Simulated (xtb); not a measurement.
C₂H₉FOSi₂, SMILES F[SiH2][SiH2]CCO. All values are semi-empirical tight-binding results from xtb (GFN2-xTB unless named), good for trends rather than for accurate numbers. Geometry optimised at GFN2-xTB. The structure was generated by enumeration, and PubChem lists no compound with its InChIKey, so it may never have been made. The values are those of a single conformer.

Optimised geometry:

```xyz
15

O     -1.3431    -1.2037     0.6619
C     -2.0320    -0.8067    -0.5120
C     -1.7819     0.6758    -0.7220
Si     0.0933     1.0267    -0.8286
Si     1.1462    -0.3348     0.6996
F      2.6835     0.2008     0.7655
H     -1.4469    -2.1494     0.8008
H     -3.1056    -1.0155    -0.3970
H     -1.6643    -1.3753    -1.3775
H     -2.2198     1.2194     0.1144
H     -2.3023     0.9966    -1.6222
H      0.2479     2.4800    -0.6581
H      0.4747     0.7575    -2.2302
H      1.3750    -1.7220     0.2901
H      0.7644    -0.2692     2.1042
```

Estimate the properties. (An estimate is asked for; the answer gives what the named calculation found.)


The orbital gap is 4.52 eV. The dipole moment is 4.14 D, the zero-point energy comes out as 65.6 kcal/mol and the G − E(el) at 298.15 K (modified RRHO) is 44.3 kcal/mol. The static polarisability (D4 model) is 88.6 bohr³ and the solvation energy, GFN2-xTB/ALPB(water) is -4.6 kcal/mol. The solvation energy, GFN2-xTB/ALPB(acetone) is -7.0 kcal/mol.

Give the atomic charges and the Wiberg bond orders between heavy atoms. (An estimate is asked for; the answer gives what the named calculation found.)

charges (e) O1 -0.44, C2 0.09, C3 -0.17, Si4 0.40, Si5 0.47, F6 -0.33, H7 0.29, H8 0.02, H9 0.01, H10 0.02, H11 0.01, H12 -0.10, H13 -0.10, H14 -0.10, H15 -0.08. Bond orders O1–C2 0.98, C2–C3 1.03, C3–Si4 0.86, Si4–Si5 0.82, Si5–F6 1.04.
